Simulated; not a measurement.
Energy profile

The step: CH₅ClSi ([CH3][SiH2][Cl]) + H₂O → CH₆OSi ([CH3][SiH2][OH]) + HCl; bonds formed: Si1–O7, Cl2–H6; bonds broken: Si1–Cl2, H6–O7 (atoms numbered as in the saddle structure below).

```xyz
11
angstrom
Si -0.2880 -0.0531 -0.5047
Cl 2.0144 0.3775 -0.8135
H -0.3504 -0.3652 -1.9519
H -1.7451 0.2869 -0.2543
C 0.0212 -1.3963 0.7412
H 0.8708 1.9813 -0.2003
O -0.0395 1.7520 0.1056
H 0.8678 -2.0197 0.4564
H -0.8779 -2.0065 0.8584
H 0.2483 -0.9425 1.7100
H -0.7217 2.3858 -0.1468
```

Electronic energies by CCSD(T) at an estimated basis limit (MP2 extrapolated from triple and quadruple zeta, plus CCSD(T) − MP2 in triple zeta), on PBE0-D4/def2-TZVP structures; CH7ClOSi, closed shell; no counterpoise correction. Basis: def2-TZVPP and def2-QZVPP; cores frozen in the correlated methods. Extrapolation: Hartree–Fock as exp(−7.88 √X), correlation as X^−2.97.

**Question.** Give the profile in kcal/mol, counted from the separated reactants. (To be estimated.)

**Answer.** The calculation gives:
```
                                                                                                                  point  kcal/mol
separated: CH5ClSi (linked as [CH3][SiH2][Cl]; Si1, Cl2, H3, H4, C5, H8, H9, H10; singlet) + H2O (H6, O7, H11; singlet)      0.00
                                                                                                        start structure     -3.60
                                                                                                                 saddle     20.03
                                                                                                          end structure     -2.94
 separated: CH6OSi (linked as [CH3][SiH2][OH]; Si1, H3, H4, C5, O7, H8, H9, H10, H11; singlet) + HCl (Cl2, H6; singlet)      2.73
```

No T1 diagnostic of these runs exceeds 0.011.

The step is the kind of ligand exchange by which a precursor binds to a hydroxyl group, or is hydrolysed, in atomic layer deposition of oxides.

For scale, one of the runs: CCSD(T)/def2-TZVPP, 244 basis functions, launched by `dft run in.yaml --threads 4 --pin off --events-out ev --progress --plain --max-ram 9574MiB`. The run took 2.1 min on 4 CPU threads of an Arm Neoverse V1 (shared host), with 4.7 GiB of host memory at its peak.
